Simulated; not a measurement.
Results of a calculation; reference values are marked as such.
No97+, 5 electrons, occupied as [He] 2s2 2p1. Level of theory: non-relativistic Kohn-Sham, LDA (Slater exchange, Perdew-Wang correlation), spin-unpolarised, spherical densities, point nucleus; relativity is left out, which matters for an element this heavy (a radial shooting solver on a logarithmic mesh with Libxc functionals).

Radial electron density D(r) = 4 pi r^2 rho(r):

r (bohr)  D(r) (e/bohr)
0.001406          13.99
0.001703          19.32
0.002064          26.35
0.002501          35.37
0.00303           46.59
0.003672          59.95
0.004449          75.01
0.005348          90.05
0.006479          104.7
0.007851          115.7
0.009513          120.4
0.01153           116.5
0.01397           103.7
0.01692           84.40
0.0205            64.22
0.02465           50.23
0.02986           45.48
0.03618           49.63
0.04384           55.64
0.05312           54.93
0.06437           44.00
0.07799           27.18
0.0945            12.35
0.1136            4.124
0.1376           0.8609
0.1668           0.1074
0.2021         0.007217

D(r) has 2 maxima, at r = 0.00967, 0.0479 bohr, and minima at 0.0296 bohr, inside which lie 2.20 electrons.

Time and hardware: the calculation behind this took 0.02 s (wall time) on one thread (processor not recorded).
